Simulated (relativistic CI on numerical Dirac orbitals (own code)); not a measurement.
**Radial parameters of Cf⁵³⁺**

These numbers are calculated, not measured: Dirac-Coulomb-Breit CI, KLI orbitals optimised for each configuration, a model potential for QED, unscaled Slater integrals (own radial code, finite nucleus).

Slater integrals F^k, G^k are unscaled and averaged over j, outside the closed core [Ar] 3d10; ζ comes from projecting the Hamiltonian with its Breit term on Σ l·s of the shell.

- 4s2.4p6.4d9: ζ(4d) = 245090 cm⁻¹; <r>(4d) = 0.2888, <r^2>(4d) = 0.09557 (bohr units).
- 4s2.4p6.4d8.4f: F^2(4d,4d) = 344640, F^4(4d,4d) = 234610, ζ(4d) = 244860, F^2(4d,4f) = 348620, F^4(4d,4f) = 225850, G^1(4d,4f) = 341070, G^3(4d,4f) = 240070, G^5(4d,4f) = 177890, ζ(4f) = 52328 cm⁻¹; <r>(4d) = 0.289, <r^2>(4d) = 0.09569, <r>(4f) = 0.2657, <r^2>(4f) = 0.07984 (bohr units).
- 4s2.4p5.4d10: ζ(4p) = 2.136e+06 cm⁻¹; <r>(4p) = 0.2866, <r^2>(4p) = 0.09347 (bohr units).

Task: Give the Racah parameters of the d shell in 4s2.4p6.4d8.4f.

Result: B = F²/49 − 5F⁴/441 = 4373 cm⁻¹ and C = 35F⁴/441 = 18620 cm⁻¹.

Averages of the first 10 configurations, taken without configuration mixing, which lowers the lowest level and can move excited configurations by several eV; other configurations of the list can lie among them:

```json
{"Configuration": "4s2.4p6.4d9", "Parity": "even", "States": "10", "Average energy above the lowest level (eV)": "32.4"}
{"Configuration": "4s2.4p6.4d8.4f", "Parity": "odd", "States": "630", "Average energy above the lowest level (eV)": "395.8"}
{"Configuration": "4s2.4p5.4d10", "Parity": "odd", "States": "6", "Average energy above the lowest level (eV)": "501.4"}
{"Configuration": "4s2.4p5.4d9.4f", "Parity": "even", "States": "840", "Average energy above the lowest level (eV)": "861.2"}
{"Configuration": "4s.4p6.4d10", "Parity": "even", "States": "2", "Average energy above the lowest level (eV)": "954.1"}
{"Configuration": "4s.4p6.4d9.4f", "Parity": "odd", "States": "280", "Average energy above the lowest level (eV)": "1314.2"}
{"Configuration": "4s2.4p6.4d8.5s", "Parity": "even", "States": "90", "Average energy above the lowest level (eV)": "987.7"}
{"Configuration": "4s2.4p6.4d7.4f.5s", "Parity": "odd", "States": "3360", "Average energy above the lowest level (eV)": "1350.3"}
{"Configuration": "4s2.4p6.4d8.5p", "Parity": "odd", "States": "270", "Average energy above the lowest level (eV)": "1183.1"}
{"Configuration": "4s2.4p6.4d8.5d", "Parity": "even", "States": "450", "Average energy above the lowest level (eV)": "1387.2"}
```

The calculation behind this took 0.55 s of wall time on one thread of Intel Xeon 6975P-C (Granite Rapids). The host was shared with other jobs.
